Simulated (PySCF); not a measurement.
C7H16N2Si.
Structure used (PBE0-D3(BJ)/def2-SVP), in Å, numbered top down from 1:
```
atom  x, y, z in Å
C1     3.288   -0.845    1.171
C2     2.140   -1.314    0.683
C3     1.431   -0.774   -0.523
N4    -0.006   -0.600   -0.337
N5    -0.610   -1.809   -0.146
C6    -1.856   -1.988   -0.365
C7    -2.863   -1.043   -0.939
Si8   -0.580    0.976    0.253
C9     0.678    1.726    1.426
C10   -0.877    2.186   -1.153
H11    3.800    0.010    0.714
H12    3.767   -1.295    2.045
H13    1.640   -2.169    1.153
H14    1.584   -1.460   -1.375
H15    1.868    0.192   -0.826
H16   -2.195   -3.012   -0.156
H17   -3.541   -1.596   -1.607
H18   -2.372   -0.251   -1.523
H19   -3.488   -0.562   -0.170
H20   -1.842    0.710    1.002
H21    0.267    2.659    1.846
H22    0.910    1.042    2.255
H23    1.624    1.976    0.921
H24   -1.654    1.841   -1.852
H25    0.051    2.334   -1.729
H26   -1.185    3.168   -0.757
```

All values: PBE0/pcSseg-1 (PySCF, non-relativistic), on one gas-phase PBE0-D3(BJ)/def2-SVP geometry that isn't relaxed in the solvent. The solvent is an IEF-PCM continuum (van der Waals radii × 1.2). Only the electrostatic response of the medium enters.

| run | E − E(gas) (kcal/mol) | HOMO (eV) | HOMO–LUMO gap (eV) | dipole (D) |
| --- | --- | --- | --- | --- |
| gas | 0.00 | -5.79 | 6.07 | 1.75 |
| P | -4.89 | -5.89 | 6.07 | 2.55 |
| Q | -4.63 | -5.88 | 6.07 | 2.50 |

Problem. The runs were made in acetone and dimethylsulfoxide. Which run belongs to which solvent?

Solution. P = dimethylsulfoxide, Q = acetone. The dielectric constants are 20.49 (acetone), 46.83 (dimethylsulfoxide), and the energy falls further as ε rises. In this model the ground state sees the solvent through ε alone.

Problem. How constant is the ratio of the lowering to (ε − 1)/(2ε + 1)?

Solution. 
```csv
solvent,(ε − 1)/(2ε + 1),E − E(gas) (kcal/mol),ratio (kcal/mol),polarisation term (kcal/mol)
acetone,0.464,-4.63,-10.0,-5.36
dimethylsulfoxide,0.484,-4.89,-10.1,-5.72
```

The ratio changes by +1.3 % in size from acetone to dimethylsulfoxide. The polarisation term is half the interaction of the solute with the induced surface charges.

Time and hardware: 3 timed runs behind this (PBE0/pcSseg-1 NMR shielding; inputs of 26 atoms) took 60 to 66 s of wall time each, on one thread of Arm Neoverse V2. The hosts were shared with other jobs.
